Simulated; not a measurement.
Reactions of C₃H₉InOS (`C[CH](C)[In]([OH])[SH]`).

Program: an electronic-structure code. Geometries: PBE0-D4/def2-TZVP. ΔE: electronic, gas phase. CCSD(T)/CBS is the MP2 limit (def2-TZVPP, def2-QZVPP) plus CCSD(T) − MP2 in def2-TZVPP, frozen cores. This one scheme is used for every species, atoms too. Functionals use def2-TZVPP. Open shells (•) are unrestricted, without spin–orbit coupling. Spin–orbit coupling would lower the free atoms: a little for C, O, S; strongly for In. Elements past krypton have def2 core potentials. For Ge, In, Se, Zr outer-core shells are correlated without core-valence functions, so the limit isn't a true one: a few kJ/mol of doubt a bond, and 10 to 20 or more in all where bonds break to atoms. Scalar relativity is left out up to krypton. One conformer a species, not always the lowest.

```csv
reaction,CCSD(T)/CBS(def2) (kJ/mol)
`C[CH](C)[In]([OH])[SH]` → 3 C• + 9 H• + In• + O• + S•,5381
`C[CH](C)[In]([OH])[SH]` + H₂ → `[OH][InH][SH]` + `CCC`,?
`C[CH](C)[In]([OH])[SH]` + `[SiH3][O][GeH]` → `[CH3][Ge][O][SiH3]` + `C[CH2][In]([OH])[SH]`,-52
`C[CH](C)[In]([OH])[SH]` + `[CH3][GeH2][SH]` → `C[S][GeH2][CH3]` + `C[CH2][In]([OH])[SH]`,?
`C[CH](C)[In]([OH])[SH]` + H₂ → `C[CH2][In]([OH])[SH]` + CH₄,-70
`C[CH](C)[In]([OH])[SH]` + H₂S → `[OH][In]([SH])[SH]` + `CCC`,-110
`C[CH](C)[In]([OH])[SH]` + `S[SiH2][SeH]` → `C[Se][SiH2]S` + `C[CH2][In]([OH])[SH]`,-4
`C[CH](C)[In]([OH])[SH]` + `[NH2][Zr]([F])([F])[F]` → `CC(C)[NH][Zr]([F])([F])[F]` + `[OH][InH][SH]`,26
`C[CH](C)[In]([OH])[SH]` → `C[CH]C`• + `[OH][In][SH]`•,?
`C[CH](C)[In]([OH])[SH]` → `[OH][InH][SH]` + `C=CC`,113
```

(1) Fill in the missing values. (An estimate is asked.)

Largest T1 diagnostic: 0.020, for `[OH][In][SH]`•.

Results:

(1) Computed: `C[CH](C)[In]([OH])[SH]` + H₂ → `[OH][InH][SH]` + `CCC`: -41.5 kJ/mol; `C[CH](C)[In]([OH])[SH]` + `[CH3][GeH2][SH]` → `C[S][GeH2][CH3]` + `C[CH2][In]([OH])[SH]`: +10.0 kJ/mol; `C[CH](C)[In]([OH])[SH]` → `C[CH]C`• + `[OH][In][SH]`•: +251.9 kJ/mol.

Wall-clock times of runs on species here (2 to 16 atoms): PBE0-D4/def2-TZVPP single point (19 runs), 0.05 to 13 s each on 2 to 4 threads, plus one NVIDIA H100 GPU for 3 of the runs; PBE0-D4/def2-TZVP vibrational analysis (13 runs), 0.15 s to 7.9 min each on 2 to 4 threads. They ran on various AMD EPYC and Arm Neoverse processors (where recorded). Some hosts and some GPUs were shared, so the times are rough. The program was a development build.
